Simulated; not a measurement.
The bismuth ion Bi3+, 80 electrons, occupied as [Hg] (the NIST ground configuration). Calculated with a radial shooting solver on a logarithmic mesh with Libxc functionals: Dirac Kohn-Sham, LDA (Slater exchange, Perdew-Zunger correlation), spin-unpolarised, spherical densities, finite nucleus; Fermi nuclear charge, rms radius 5.5211 fm.

Radial electron density D(r) = 4 pi r^2 rho(r):

```
   r/bohr * D(r) (the largest magnitude, 156, reaches the edge; | marks zero)
 0.001101 |    *
 0.001282 |      *
 0.001493 |       *
 0.001738 |         *
 0.002023 |           *
 0.002336 |              *
  0.00272 |                 *
 0.003166 |                    *
 0.003686 |                       *
 0.004291 |                           *
 0.004996 |                               *
 0.005769 |                                  *
 0.006716 |                                     *
 0.007819 |                                        *
 0.009103 |                                          *
   0.0106 |                                          *
  0.01234 |                                          *
  0.01425 |                                        *
  0.01659 |                                       *
  0.01931 |                                     *
  0.02248 |                                     *
  0.02617 |                                       *
  0.03022 |                                           *
  0.03518 |                                                *
  0.04096 |                                                    *
  0.04768 |                                                      *
  0.05551 |                                                     *
  0.06462 |                                                 *
  0.07463 |                                             *
  0.08688 |                                           *
   0.1011 |                                             *
   0.1177 |                                                 *
   0.1371 |                                                   *
   0.1596 |                                               *
   0.1843 |                                       *
   0.2146 |                               *
   0.2498 |                             *
   0.2908 |                               *
   0.3385 |                                  *
   0.3909 |                                *
   0.4551 |                         *
   0.5298 |                 *
   0.6168 |            *
   0.7181 |         *
   0.8359 |        *
   0.9654 |       *
    1.124 |     *
    1.308 |   *
    1.523 |  *
    1.773 | *
    2.064 |*
    2.384 |*
    2.775 *
    3.231 *
    3.761 *
    4.379 *
    5.098 *
    5.887 *
```

D(r) has 4 maxima, at r = 0.0106, 0.0488, 0.135, 0.344 bohr, and minima at 0.0209, 0.0862, 0.246 bohr, inside which lie 2.04, 10.98, 30.11 electrons.

Run time: the calculation behind this needed 0.24 s of wall time on one thread of Arm Neoverse N1. The host was shared with other jobs, which can slow a run.
